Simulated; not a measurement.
C2HO (SMILES [CH-]=C=O), charge -1, singlet, geometry from GFN2-xTB (a gas-phase anion, which may not be bound at this level).

Input for the program:
Input:
```yaml
crystal:
  periodic: [false, false, false]
  atoms:
    - {symbol: C, position_ang: [0.01788210, -0.12688834, -1.22755692]}
    - {symbol: C, position_ang: [0.01203885, -0.07902655, -0.00461356]}
    - {symbol: H, position_ang: [0.10093196, -0.67882411, -2.12908504]}
    - {symbol: O, position_ang: [-0.03505720, 0.23928919, 1.19026348]}
basis:
  gaussian:
    orbitals: aug-cc-pVDZ
hamiltonian:
  xc: blyp
  dispersion: d3bj
total_charge: -1
```

Task: What does this run give for the total energy, number of basis functions?

Result: 
- total energy: -151.9974 Eh
- number of basis functions: 78

A gas-phase anion may not be bound at this level; its values then depend on the basis.
